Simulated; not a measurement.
Values are calculated unless marked as measured or tabulated.
Er LXVI, 3 electrons, occupied as [He] 2s1.

Level of theory: Dirac Kohn-Sham, exchange-only LDA, spin-unpolarised, spherical densities, point nucleus (a radial shooting solver on a logarithmic mesh with Libxc functionals).

Energy parts (Ry):
part                   energy
total             -10989.5431
kinetic            12690.6920
electron-nucleus  -23848.7461
Hartree              261.5707
exchange             -93.0597

Orbitals (lengths in bohr, moments of r in powers of bohr; <r^-3> diverges for s and p1/2):
orbital  occ.  eigenvalue (Ry)  <r^-3>      <r^2>
1s1/2       2        -4786.122       -  0.0005624
2s1/2       1        -1186.748       -   0.007893
2p1/2       0        -1175.171       -   0.005543
2p3/2       0        -1097.666   13990   0.006548
3s1/2       0        -512.2256       -    0.04103

The highest occupied level is 2s1/2 at -16146.5 eV. Summed over all electrons, <r^2> = 0.009018 bohr^2, which gives a Langevin (diamagnetic) susceptibility term of -0.00714 x 10^-6 cm^3/mol.

Time and hardware: the calculation behind this took 0.02 s (wall time) on one thread (processor not recorded).
